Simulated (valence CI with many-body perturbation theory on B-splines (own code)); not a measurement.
Results of a calculation; reference values are marked as such.
# Ac⁶⁶⁺: magnetic and hyperfine properties of the levels

Level of theory: configuration interaction combined with many-body perturbation theory (CI+MBPT): five valence electrons over a frozen Dirac-Fock core [Ar], radial functions for each j: 7 s, 7 p, 8 d, 6 f, 4 g, 1 h, with the one-electron correlation potential Σ1 (screened to all orders), the two-electron term Σ2, the three-electron term Σ3, Breit, model QED; selected single and double excitations, second order for the rest (own B-spline code, finite nucleus).

The last digits are not significant, and no measured levels were compared; by estimate large intervals hold to a few tenths of a per cent, small ones and those within an open d or f shell to about a per cent. The list stops below the first excitations out of the core. Only levels of the ground parity were solved; by the run's estimate the other parity begins above the list, which can be wrong where configurations are misplaced.

A/g_I is the dipole constant over the nuclear g factor μ/I (μ in nuclear magnetons, uniformly magnetised nucleus), B/Q the quadrupole constant per barn. Both hold the static response of the core; the bare values leave it out. Large factors of s and p1/2 electrons are usually good to 5 to 10 %; those of open d and f shells near neutrality can be off by tens of per cent, and small factors of p3/2, d and f electrons come from cancelling terms and can be off by a factor of two or in sign, in half-filled shells by more. B is blank for J = 1/2, where it vanishes, and for nearly pure S terms. Energies count from the lowest level.

Levels are named by their leading jj configuration (3d3/2^4 stands for four electrons in 3d with j = 3/2), which in mixed levels can hold well under half, so a name can repeat and another be missing. Letters in brackets count levels of one name in rising energy.

| Level | E (eV) | g | A/g_I (MHz) | A/g_I bare | B/Q (MHz/b) | B/Q bare |
| --- | --- | --- | --- | --- | --- | --- |
| (3d3/2^4 3d5/2) J=5/2 | 0.00 | 1.223 | 73100 | 74800 | 148000 | 148000 |
| (3d3/2^3 3d5/2^2) J=5/2 [a] | 154.66 | 1.309 | 42000 | 44100 | 48100 | 48100 |
| (3d3/2^3 3d5/2^2) J=7/2 [a] | 168.19 | 1.156 | 83700 | 84900 | 154000 | 155000 |
| (3d3/2^3 3d5/2^2) J=11/2 | 168.72 | 1.082 | 110000 | 111000 | -14200 | -14800 |
| (3d3/2^3 3d5/2^2) J=3/2 [a] | 171.49 | 1.106 | 111000 | 112000 | 127000 | 128000 |
| (3d3/2^3 3d5/2^2) J=9/2 | 177.01 | 1.119 | 97500 | 98600 | 160000 | 161000 |
| (3d3/2^3 3d5/2^2) J=5/2 [b] | 182.74 | 1.115 | 100000 | 101000 | -16400 | -16400 |
| (3d3/2^3 3d5/2^2) J=7/2 [b] | 187.82 | 1.054 | 120000 | 121000 | -174000 | -175000 |
| (3d3/2^3 3d5/2^2) J=1/2 | 189.77 | 1.709 | -59800 | -55500 |  |  |
| (3d3/2^3 3d5/2^2) J=3/2 [b] | 212.97 | 0.803 | 192000 | 191000 | -176000 | -177000 |

Task: Take the isotope of mass number 227, with I = 3/2, μ = 1.1 μN and Q = 1.74 b. What is the hyperfine structure of (3d3/2^4 3d5/2) J=5/2?

Result: From the table A = 53600 MHz, B = 257000 MHz. Shifts from the centre of gravity in MHz: F = 1: -102000, F = 2: -200000, F = 3: -155000, F = 4: 265000.

The calculation behind this needed 90 s of wall time on one thread of Intel Xeon Platinum 8488C (Sapphire Rapids). The host was shared with other jobs.
